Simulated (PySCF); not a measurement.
PySCF was given this input:
```python
from pyscf import gto, scf, dft, solvent

mol = gto.M(
    atom='''
Sb    0.27893342    0.18514503    0.16032854
F    -0.96515807    0.53547496   -1.37420559
F    -0.61546463   -1.58463011    0.46567719
''',
    basis='def2-svp',
    ecp={'Sb': 'def2-svp'},
    spin=1,
    verbose=4,
)

mf = dft.UKS(mol)
mf.xc = 'b3lyp'
mf = mf.PCM()
mf.with_solvent.method = 'IEF-PCM'
mf.with_solvent.eps = 46.826
mf.kernel()
```

### Question
Give the <S^2> at the level PySCF with B3LYP/def2-SVP, IEF-PCM(dimethylsulfoxide).

### Answer
0.752

### Question
What dipole moment does B3LYP/def2-SVP, IEF-PCM(dimethylsulfoxide) give?

### Answer
5.10 D

### Question
Predict the HOMO energy from B3LYP/def2-SVP, IEF-PCM(dimethylsulfoxide).

### Answer
-5.71 eV

### Question
Give the total energy at the level B3LYP/def2-SVP, IEF-PCM(dimethylsulfoxide).

### Answer
-439.8844 Eh

### Question
Give the nuclear repulsion energy at the level B3LYP/def2-SVP, IEF-PCM(dimethylsulfoxide).

### Answer
124.3473 Eh

These values belong to the state on which the SCF converged, which isn't shown to be the lowest.
